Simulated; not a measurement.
Pt12+, 66 electrons, occupied as [Kr] 4d10 4f14 5s2 5p4.

Calculated with a radial shooting solver on a logarithmic mesh with Libxc functionals: scalar-relativistic Kohn-Sham, r2SCAN, spin-polarised, spherical densities, finite nucleus; open shells are filled with parallel spins first (spin-orbit coupling, left out, can overturn this in heavy ions); meta-GGA in the generalised Kohn-Sham scheme; Fermi nuclear charge, rms radius 5.427 fm.

Energy parts (Ry):
| part | energy |
|---|---|
| total | -36736.6398 |
| kinetic | 40964.0719 |
| electron-nucleus | -90182.8089 |
| Hartree | 13175.5978 |
| exchange-correlation | -693.5005 |

Orbitals (lengths in bohr, moments of r in powers of bohr):
orbital,occ.,eigenvalue (Ry),<1/r>,<r>
1s up,1,-5786.237,93.91,0.01715
1s down,1,-5786.200,93.91,0.01715
2s up,1,-1032.327,22.03,0.07234
2s down,1,-1032.320,22.03,0.07234
2p up,3,-896.8649,19.67,0.06523
2p down,3,-896.8420,19.67,0.06523
3s up,1,-255.8267,8.180,0.1869
3s down,1,-255.8159,8.179,0.1869
3p up,3,-216.1925,7.476,0.1880
3p down,3,-216.1762,7.476,0.1880
3d up,5,-173.1189,7.033,0.1704
3d down,5,-173.1001,7.033,0.1704
4s up,1,-68.19661,3.492,0.4146
4s down,1,-68.15940,3.491,0.4147
4p up,3,-55.12534,3.163,0.4409
4p down,3,-55.08921,3.162,0.4408
4d up,5,-39.15606,2.834,0.4663
4d down,5,-39.11224,2.836,0.4657
4f up,7,-21.38726,2.426,0.5029
4f down,7,-21.32435,2.433,0.5006
5s up,1,-23.05832,1.504,0.9008
5s down,1,-22.71027,1.511,0.8984
5p up,3,-19.18279,1.343,0.9907
5p down,1,-18.83937,1.343,0.9919
5d up,0,-14.25063,1.148,1.140
5d down,0,-13.98597,1.135,1.151
6s up,0,-11.02717,0.8145,1.669
6s down,0,-11.02556,0.8022,1.682

The highest occupied level is 5p down at -256.32 eV. The spin density at the nucleus is -14.17 e/bohr^3 (1s -7.37, 2s 3.02, 3s 5.59, 4s 7.09, 5s -22.50). The density falls to 0.001 e/bohr^3 at r = 2.11 bohr.

Cost: the calculation behind this took 0.23 s of wall time on one thread (processor not recorded).
